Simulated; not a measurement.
Values are calculated unless marked as measured or tabulated.
The polonium ion Po8+, configuration [Xe] 4f14 5d(3/2: 3, 5/2: 5). Level of theory: Dirac Kohn-Sham, BLYP, spin-unpolarised, spherical densities, finite nucleus; Fermi nuclear charge, rms radius 5.5628 fm (a radial shooting solver on a logarithmic mesh with Libxc functionals).

Unscreened Slater integrals over Kohn-Sham orbitals (eV). Large and small components are both included.

F0(5d5/2,5d5/2): 22.225
F2(5d5/2,5d5/2): 11.862
F4(5d5/2,5d5/2): 8.0536
F0(5d5/2,5d3/2): 22.505
F2(5d5/2,5d3/2): 11.996
G2(5d5/2,5d3/2): 11.973
G4(5d5/2,5d3/2): 8.1302
F0(5d5/2,5p3/2): 23.992
F2(5d5/2,5p3/2): 12.558
G1(5d5/2,5p3/2): 15.632
G3(5d5/2,5p3/2): 9.8388
F0(5d5/2,5p1/2): 24.760
G3(5d5/2,5p1/2): 9.1281
F0(5d3/2,5d3/2): 22.800
F2(5d3/2,5d3/2): 12.155
F0(5d3/2,5p3/2): 24.367
F2(5d3/2,5p3/2): 12.851
G1(5d3/2,5p3/2): 16.170
G3(5d3/2,5p3/2): 10.180
F0(5d3/2,5p1/2): 25.188
G1(5d3/2,5p1/2): 15.282
F0(5p3/2,5p3/2): 26.392
F2(5p3/2,5p3/2): 14.293
F0(5p3/2,5p1/2): 27.511
G2(5p3/2,5p1/2): 14.372
F0(5p1/2,5p1/2): 28.861

Time and hardware: the calculation behind this took 0.13 s of wall time on one thread (processor not recorded).
